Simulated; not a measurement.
Consider the substitution at a C–Si bond: `C[SiH2]C1=NC1` + `[SH][SbH2]` → `C[S][SbH2]` + `[SiH3]C1=NC1`.

Calculated with an electronic-structure code (gas phase, PBE0-D4/def2-TZVP geometries, no zero-point term in ΔE). CBS: MP2 limit from def2 TZ/QZ plus the TZ coupled-cluster correction, frozen cores. Functionals use def2-TZVPP. def2 core potentials past Kr. For Sb outer-core shells are correlated without core-valence functions, which leaves a few kJ/mol of doubt a bond. Each species was taken in one conformer, which may not be the lowest.

```json
{"level": "r2SCAN-D4", "ΔE (kJ/mol)": "65.2"}
{"level": "B97M-V", "ΔE (kJ/mol)": "67.6"}
{"level": "r2SCAN0-D4", "ΔE (kJ/mol)": "66.2"}
{"level": "MP2/CBS(def2)", "ΔE (kJ/mol)": "62.1"}
```

What does CCSD(T)/CBS give? (Best estimate.)

The program gave: +62.4 kJ/mol. The listed levels differ from it by 2.8, 5.2, 3.8, -0.3 kJ/mol.

What do rigid-rotor, harmonic-oscillator terms from PBE0-D4/def2-TZVP frequencies (298.15 K, 1 bar) make of the CCSD(T)/CBS value? (An estimate is asked.)

Computed: ΔZPE = +1.3 kJ/mol, ΔH = +63.6 kJ/mol, ΔS = 7 J/(mol·K), ΔG = +61.5 kJ/mol. Modes under 50 cm⁻¹ make the entropy rough.

Largest T1 diagnostic among the species: 0.013.

Leaving LDA and LC-ωPBE aside and taking each functional with its dispersion term where it has one, the values, not all of them listed here, spread over 9.8 kJ/mol, from revPBE-D4 to B97M-V. From BLYP to BHLYP (50 % exact exchange), in def2-TZVPP and without D4, ΔE moves by +4.5 kJ/mol.

CCSD(T)/CBS has its own doubt, a few kJ/mol and more with outer-core shells, so smaller differences from it don't rank the levels.

Wall-clock times of runs on species here (5 to 12 atoms): revPBE-D4/def2-TZVPP single point (4 runs), 1.1 to 2.9 s each; PBE0-D4/def2-TZVPP single point (4 runs), 1.4 to 6 s each; B97M-V/def2-TZVPP single point (4 runs), 4.2 to 14 s each; PBE0-D4/def2-TZVP vibrational analysis (4 runs), 34 s to 2.5 min each. They ran on 2 to 4 threads of various Arm Neoverse and Intel Xeon processors. The hosts were shared, so the times are rough. The program was a development build.
